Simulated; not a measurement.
The samarium ion Sm+, configuration [Kr] 4d10 4f6 5s2 5p5.5 6s1 6p0.5 (fractional occupations, a model configuration). Method: Dirac Kohn-Sham, PBE, spin-unpolarised, spherical densities, finite nucleus; open shells fill j = l - 1/2 first; Fermi nuclear charge, rms radius 5.0819 fm; computed with a radial shooting solver on a logarithmic mesh with Libxc functionals.

Unscreened Slater integrals over Kohn-Sham orbitals (cm^-1). Large and small components are both included. Empty in this configuration: 4f7/2.

F0(6p1/2,6p1/2): 43019
F0(6p1/2,6s1/2): 46809
G1(6p1/2,6s1/2): 30235
F0(6p1/2,4f5/2): 56182
G2(6p1/2,4f5/2): 2044.5
F0(6p1/2,5p3/2): 54139
G2(6p1/2,5p3/2): 3112.6
F0(6p1/2,4f7/2): 56134
G4(6p1/2,4f7/2): 1864.5
F0(6s1/2,6s1/2): 52363
F0(6s1/2,4f5/2): 67719
G3(6s1/2,4f5/2): 2978.9
F0(6s1/2,5p3/2): 64627
G1(6s1/2,5p3/2): 5459.4
F0(6s1/2,4f7/2): 67644
G3(6s1/2,4f7/2): 3067.2
F0(4f5/2,4f5/2): 211510
F2(4f5/2,4f5/2): 97044
F4(4f5/2,4f5/2): 60227
F0(4f5/2,5p3/2): 140020
F2(4f5/2,5p3/2): 49973
G2(4f5/2,5p3/2): 28552
G4(4f5/2,5p3/2): 21478
F0(4f5/2,4f7/2): 209950
F2(4f5/2,4f7/2): 96217
F4(4f5/2,4f7/2): 59694
G2(4f5/2,4f7/2): 96043
G4(4f5/2,4f7/2): 59591
G6(4f5/2,4f7/2): 42687
F0(5p3/2,5p3/2): 118540
F2(5p3/2,5p3/2): 63823
F0(5p3/2,4f7/2): 139530
F2(5p3/2,4f7/2): 50240
G2(5p3/2,4f7/2): 29097
G4(5p3/2,4f7/2): 21818
F0(4f7/2,4f7/2): 208400
F2(4f7/2,4f7/2): 95414
F4(4f7/2,4f7/2): 59178
F6(4f7/2,4f7/2): 42385

Timing: the run behind this needed 0.23 s of wall time on one thread (processor not recorded).
